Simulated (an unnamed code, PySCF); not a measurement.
Noncovalent pair: ammonia borane (SMILES [BH3-][NH3+]) (first 8 atoms) with C2H4 (SMILES C=C); geometry from B3LYP-D3(BJ)/def2-TZVP.
(charge 0, multiplicity 1):
```json
[
 {"atom": "B", "x (Å)": "-0.9288", "y (Å)": "0.2896", "z (Å)": "0.2984"},
 {"atom": "N", "x (Å)": "0.6322", "y (Å)": "-0.1670", "z (Å)": "0.5701"},
 {"atom": "H", "x (Å)": "-1.0445", "y (Å)": "1.3660", "z (Å)": "0.8388"},
 {"atom": "H", "x (Å)": "-1.6066", "y (Å)": "-0.5736", "z (Å)": "0.8076"},
 {"atom": "H", "x (Å)": "-1.0487", "y (Å)": "0.3436", "z (Å)": "-0.9028"},
 {"atom": "H", "x (Å)": "1.2837", "y (Å)": "0.5043", "z (Å)": "0.1745"},
 {"atom": "H", "x (Å)": "0.8265", "y (Å)": "-1.0724", "z (Å)": "0.1528"},
 {"atom": "H", "x (Å)": "0.8125", "y (Å)": "-0.2327", "z (Å)": "1.5723"},
 {"atom": "C", "x (Å)": "0.2860", "y (Å)": "0.6058", "z (Å)": "3.8810"},
 {"atom": "C", "x (Å)": "-0.1084", "y (Å)": "-0.6617", "z (Å)": "3.8664"},
 {"atom": "H", "x (Å)": "1.1166", "y (Å)": "0.9371", "z (Å)": "4.4932"},
 {"atom": "H", "x (Å)": "-0.2217", "y (Å)": "1.3572", "z (Å)": "3.2874"},
 {"atom": "H", "x (Å)": "-0.9485", "y (Å)": "-0.9801", "z (Å)": "3.2602"},
 {"atom": "H", "x (Å)": "0.3844", "y (Å)": "-1.4184", "z (Å)": "4.4658"}
]
```

Monomers are frozen at their geometry in the pair; levels with a basis set take the counterpoise correction.

Correlated levels freeze the cores. CBS(a, b) extrapolates the correlation energy as X⁻³ and adds the Hartree–Fock energy of set b.

Programs: the unnamed code with Gaussian orbitals; PySCF for the dispersion terms.

The comparison value is -4.42 kcal/mol (MP2/CBS(aug-cc-pVDZ, aug-cc-pVTZ) + ΔCCSD(T)/aug-cc-pVDZ). It is a level with limits of its own, not the exact answer.

**Question.** Order these levels by how close they come to the comparison value for the interaction energy, closest first: BHLYP/def2-TZVPPD, PBE-D4/def2-TZVPPD, CCSD(T)/aug-cc-pVDZ, B2PLYP-D3(BJ)/def2-TZVPPD, CAM-B3LYP/def2-TZVPPD. Give each level's value less the comparison value.

**Answer.** B2PLYP-D3(BJ)/def2-TZVPPD (0.08 kcal/mol), PBE-D4/def2-TZVPPD (-0.61 kcal/mol), CCSD(T)/aug-cc-pVDZ (0.76 kcal/mol), CAM-B3LYP/def2-TZVPPD (1.34 kcal/mol), BHLYP/def2-TZVPPD (1.61 kcal/mol)
